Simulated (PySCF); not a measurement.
Compound: C7H13O (charge +1).
Atom-mapped SMILES: `[CH2:1]=[C:2]([O:3][CH3:4])[C+:5]([CH3:6])[CH2:7][CH3:8]` (hydrogens: H9, H10 on C1; H11, H12, H13 on C4; H14, H15, H16 on C6; H17, H18 on C7; H19, H20, H21 on C8)

The same species was optimised twice, with GFN2-xTB and with PBE0-D3(BJ)/def2-SVP (PySCF), and the same property calculations (PySCF, gas phase) were run on both structures.

```csv
coordinate,GFN2-xTB,PBE0-D3(BJ)/def2-SVP,change
C2–O3 (Å),1.345,1.331,-0.014
C5–C6 (Å),1.453,1.462,+0.009
C5–C7 (Å),1.456,1.464,+0.008
C1=C2 (Å),1.359,1.364,+0.005
C7–C8 (Å),1.515,1.512,-0.003
O3–C4 (Å),1.419,1.417,-0.002
C2–C5 (Å),1.444,1.445,+0.001
C1–C2–C5 (°),122.9,121.3,-1.6
C5–C7–C8 (°),118.0,119.6,+1.6
C1–C2–O3 (°),124.7,125.6,+0.9
O3–C2–C5 (°),112.5,113.1,+0.6
C2–C5–C7 (°),116.6,116.8,+0.2
C2–C5–C6 (°),124.0,123.8,-0.2
C2–O3–C4 (°),119.5,119.6,+0.1
C6–C5–C7 (°),119.4,119.4,0.0
C1–C2–O3–C4 (°),1,0,-1
C1–C2–C5–C6 (°),-5,-3,+2
C2–C5–C7–C8 (°),-179,180,-1
```

Rotational constants: A = 3427, B = 1318, C = 975.1 MHz (GFN2-xTB) against A = 3390, B = 1316, C = 970.6 MHz (PBE0-D3(BJ)/def2-SVP). Atoms that the bonding makes alike are paired by their places after alignment.

On the GFN2-xTB structure: HOMO (eV) -12.11 [PBE0/pcSseg-1]; LUMO (eV) -8.34 [PBE0/pcSseg-1]; GIAO shielding of C1 (ppm) 41.3 [PBE0/pcSseg-1]; GIAO shielding of C2 (ppm) 16.0 [PBE0/pcSseg-1]; GIAO shielding of O3 (ppm) 206.1 [PBE0/pcSseg-1]; GIAO shielding of C4 (ppm) 127.7 [PBE0/pcSseg-1]; GIAO shielding of C5 (ppm) -91.3 [PBE0/pcSseg-1]; GIAO shielding of C6 (ppm) 151.3 [PBE0/pcSseg-1]; GIAO shielding of C7 (ppm) 134.0 [PBE0/pcSseg-1]; GIAO shielding of C8 (ppm) 174.4 [PBE0/pcSseg-1].

What do these properties become on the PBE0-D3(BJ)/def2-SVP structure?

| property | level | on GFN2-xTB | on PBE0-D3(BJ)/def2-SVP | change |
| --- | --- | --- | --- | --- |
| HOMO (eV) | PBE0/pcSseg-1 | -12.11 | -12.10 | +0.01 |
| LUMO (eV) | PBE0/pcSseg-1 | -8.34 | -8.27 | +0.07 |
| energy, GFN2-xTB geometry as zero (kcal/mol) | PBE0/pcSseg-1 | 0.0 | -0.6 | -0.6 |
| GIAO shielding of C1 (ppm) | PBE0/pcSseg-1 | 41.3 | 39.7 | -1.6 |
| GIAO shielding of C2 (ppm) | PBE0/pcSseg-1 | 16.0 | 17.2 | +1.2 |
| GIAO shielding of O3 (ppm) | PBE0/pcSseg-1 | 206.1 | 208.9 | +2.8 |
| GIAO shielding of C4 (ppm) | PBE0/pcSseg-1 | 127.7 | 126.5 | -1.2 |
| GIAO shielding of C5 (ppm) | PBE0/pcSseg-1 | -91.3 | -90.7 | +0.6 |
| GIAO shielding of C6 (ppm) | PBE0/pcSseg-1 | 151.3 | 149.7 | -1.6 |
| GIAO shielding of C7 (ppm) | PBE0/pcSseg-1 | 134.0 | 132.1 | -1.9 |
| GIAO shielding of C8 (ppm) | PBE0/pcSseg-1 | 174.4 | 173.7 | -0.7 |

The heavy atoms differ by 0.025 Å rms after alignment (one structure mirrored). Among bonds between heavy atoms C2–O3 changes most (-0.014 Å). Changes are differences of the printed values. Neither structure is proved a minimum here. Isolated species at its PBE0-D3(BJ)/def2-SVP geometry (one conformer only).

Shape of the structure used: `[CH2:1]=[C:2]([O:3][CH3:4])[C+:5]([CH3:6])[CH2:7][CH3:8]`: C1–C2–O3–C4 0°, C1–C2–C5–C6 -3°, C2–C5–C7–C8 180°.

Wall-clock times with 21 atoms in the input: PBE0/pcSseg-1 NMR shielding (2 runs), 31 to 35 s each; PBE0-D3(BJ)/def2-SVP geometry optimisation, 83 s. They ran on one thread (processor not recorded). This isn't a like-for-like benchmark.
